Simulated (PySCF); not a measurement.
# Removing an electron from [Cu(CO)4]+

[Cu(CO)4]+, C₄CuO₄ (charge +1 and singlet state).
Structure used (PBE0-D3(BJ)/def2-SVP), in Å, numbered top down from 1:
```xyz
9
C4CuO4 angstrom
Cu    -0.0003   -0.0065    0.0144
C     -0.0271   -0.0150    2.0104
O     -0.0307   -0.0181    3.1309
C      1.8938   -0.0180   -0.6184
O      2.9547   -0.0226   -0.9784
C     -0.9032    1.6293   -0.6867
O     -1.3985    2.5474   -1.0953
C     -0.9234   -1.6284   -0.6954
O     -1.4326   -2.5374   -1.1072
```

Level: CAM-B3LYP/def2-SVPD (PySCF). Frontier orbitals with their largest atomic shares (Löwdin; up to four atoms above 4 %):

```csv
orbital,ε (eV),main atoms
HOMO−3,-16.74,Cu1 92 %
HOMO−2,-15.66,"Cu1 74 %, C2 10 %, C6 4 %"
HOMO−1,-15.64,?
HOMO,-15.62,?
LUMO,-5.45,"C4 19 %, C6 16 %, C8 15 %, O5 12 %"
LUMO+1,-5.44,"C4 19 %, C2 18 %, O5 13 %, O3 12 %"
LUMO+2,-5.42,"C8 18 %, C2 18 %, C6 15 %, Cu1 12 %"
```

Q: What vertical ionisation energy does ΔSCF give, and how far is −ε(HOMO) from it?

A: ΔSCF: 16.12 eV (1555 kJ/mol; threshold wavelength 76.9 nm); ⟨S²⟩ of the doublet left behind is 0.753, against 0.75 for a pure doublet. −ε(HOMO) is 15.62 eV, 0.50 eV below it. For the exact functional −ε(HOMO) would equal the first vertical ionisation energy; CAM-B3LYP (range-separated hybrid) falls short of its own ΔSCF value by 3 %.

Q: On which atoms does the HOMO lie?

A: HOMO: Cu1 73 %, C4 10 %; HOMO−1: Cu1 73 %, C8 8 %, C6 7 %. These 2 orbitals lie within 0.02 eV of one another. The HOMO−2 lies 0.04 eV lower.

Q: What total energies stand behind the ΔSCF value?

A: E(N) = -2093.00444 Eh and E(N − 1) = -2092.41200 Eh at the same geometry, 0.59244 Eh apart.

Q: What kinetic energy would electrons from this vertical process carry with Lyman-α light (10.199 eV)?

A: The photon is 5.92 eV short of the vertical value.

Q: Shift the occupied levels rigidly so that −ε(HOMO) equals the ΔSCF value. What binding energies result?

A: The shift is +0.50 eV: HOMO 16.12, HOMO−1 16.14, HOMO−2 16.16, HOMO−3 17.24 eV. A rigid shift is only a rough guide to the deeper ionisations.

Geometry: PBE0-D3(BJ)/def2-SVP; no solvent, vibrations or thermal averaging.

The TDDFT CAM-B3LYP/def2-SVPD run behind this (9 atoms in its input) took 5.5 min on one thread of Arm Neoverse V1, with a peak memory of 1.2 GiB. The host was shared with other jobs.
